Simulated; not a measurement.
Reactions of `C#CCCCCCC`.

Computed with an electronic-structure code on PBE0-D4/def2-TZVP structures; ΔE is electronic, products minus reactants. CCSD(T)/CBS adds triple-zeta CCSD(T) − MP2 to the extrapolated MP2 energy (def2 sets, frozen cores). This one scheme is used for every species. DFT in def2-TZVPP. Triplets are unrestricted, without spin–orbit coupling. For Br outer-core shells are correlated without core-valence functions, which leaves a few kJ/mol of doubt a bond. Scalar relativity is left out up to krypton. Each species was taken in one conformer, which may not be the lowest.

```json
{"reaction": "`C#CCCCCCC` + CH₃SH → `CCCSC` + `C#CCCC`", "CCSD/CBS(def2) (kJ/mol)": "1", "PBE-D4 (kJ/mol)": "-7", "r2SCAN-D4 (kJ/mol)": "-5", "MP2/CBS(def2) (kJ/mol)": "-4"}
{"reaction": "`C#CCCCCCC` → `CC#CCCCCC`", "CCSD/CBS(def2) (kJ/mol)": "-19", "PBE-D4 (kJ/mol)": "-28", "r2SCAN-D4 (kJ/mol)": "-26", "MP2/CBS(def2) (kJ/mol)": "-21"}
{"reaction": "`C#CCCCCCC` + `NCCO` → `COCCN` + `C#CCCCCC`", "CCSD/CBS(def2) (kJ/mol)": "46", "PBE-D4 (kJ/mol)": "38", "r2SCAN-D4 (kJ/mol)": "39", "MP2/CBS(def2) (kJ/mol)": "50"}
{"reaction": "`C#CCCCCCC` + H₂ → `C#CCCCCC` + CH₄", "CCSD/CBS(def2) (kJ/mol)": "-71", "PBE-D4 (kJ/mol)": "-68", "r2SCAN-D4 (kJ/mol)": "-71", "MP2/CBS(def2) (kJ/mol)": "-66"}
{"reaction": "`C#CCCCCCC` + HBr → `CCCCCCBr` + `C#C`", "CCSD/CBS(def2) (kJ/mol)": "26", "PBE-D4 (kJ/mol)": "32", "r2SCAN-D4 (kJ/mol)": "31", "MP2/CBS(def2) (kJ/mol)": "26"}
{"reaction": "`C#CCCCCCC` → `C#CCCCCC` + `[CH2]` (triplet)", "CCSD/CBS(def2) (kJ/mol)": "424", "PBE-D4 (kJ/mol)": "439", "r2SCAN-D4 (kJ/mol)": "411", "MP2/CBS(def2) (kJ/mol)": "447"}
{"reaction": "`C#CCCCCCC` + CH₃OH → `CCCCOC` + `C#CCC`", "CCSD/CBS(def2) (kJ/mol)": "27", "PBE-D4 (kJ/mol)": "22", "r2SCAN-D4 (kJ/mol)": "20", "MP2/CBS(def2) (kJ/mol)": "34"}
{"reaction": "`C#CCCCCCC` + `CCCCCC` → `CCCCCCCCCCC` + `C#CC`", "CCSD/CBS(def2) (kJ/mol)": "-2", "PBE-D4 (kJ/mol)": "-2", "r2SCAN-D4 (kJ/mol)": "-2", "MP2/CBS(def2) (kJ/mol)": "0"}
{"reaction": "`C#CCCCCCC` + `C=CS` → `C=CSCC` + `C#CCCCC`", "CCSD/CBS(def2) (kJ/mol)": "-4", "PBE-D4 (kJ/mol)": "-13", "r2SCAN-D4 (kJ/mol)": "-12", "MP2/CBS(def2) (kJ/mol)": "-12"}
```

Question: Give the CCSD(T)/CBS values in the same order. (Best estimate.)

Answer: Computed: -1, -19, 46, -68, 25, 435, 29, -2, -7 kJ/mol.

Largest T1 diagnostic: 0.013, for `C#C`.

Wall-clock times of runs on species here (2 to 35 atoms): PBE-D4/def2-TZVPP single point (23 runs), 0.1 to 25 s each on 2 to 11 threads, plus one NVIDIA H100 GPU for 9 of the runs; r2SCAN-D4/def2-TZVPP single point (23 runs), 0.2 to 25 s each on 2 to 11 threads, plus one NVIDIA H100 GPU for 9 of the runs; CCSD(T)/def2-TZVPP single point (23 runs), 0.1 s to 7.7 min each on 2 to 11 threads, plus one NVIDIA H100 GPU for 10 of the runs; PBE0-D4/def2-TZVP vibrational analysis (15 runs), 0.15 s to 5.1 min each on 2 to 4 threads, plus one NVIDIA H100 GPU for one of the runs. They ran on various AMD EPYC, Arm Neoverse and Intel Xeon processors (where recorded). Some hosts and some GPUs were shared, so the times are rough. The program was a development build.
